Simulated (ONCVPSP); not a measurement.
**Pb (Z = 82): ONCV pseudisation with revPBE, scalar-relativistic reference atom.**

Pb, optimised norm-conserving Vanderbilt (ONCV), made with ONCVPSP 4.0.1 (revPBE, scalar-relativistic). Core [Xe] 4f14 5d10, reference 6s2 6p2. Waves: 6s: rc 1.70 bohr, ncon 3, nbas 6, qcut 4.5 1/bohr, 2 projectors, debl 3 Ha; 6p: rc 2.30 bohr, ncon 4, nbas 9, qcut 3.3 1/bohr, 3 projectors, debl 1.5 Ha. Local part: polynomial inside 1.35 bohr (lpopt 5, dvloc0 0 Ha). Core correction: Teter function, fcfact 4, rcfact 1.8.

All-electron outer shells of the reference configuration (revPBE, scalar-relativistic, ld1.x):

| shell | level (eV) | outermost node (bohr) | outermost maximum (bohr) |
| --- | --- | --- | --- |
| 5p | -85.80 | 0.49 | 0.89 |
| 5d | -21.15 | 0.52 | 1.07 |
| 6s | -11.97 | 1.01 | 1.98 |
| 6p | -3.43 | 1.18 | 2.67 |

Problem. Does this generation succeed?

Solution. No. ONCVPSP 4.0.1 stopped with "ERROR pspot: first pseudo wave function has node, program will stop": the optimised pseudo-wave of the first projector has a node, so the radial equation cannot be inverted for a potential. It happened in the s channel.

Cost: the ONCVPSP run behind this lasted 0.31 s of wall time on one thread (processor not recorded).
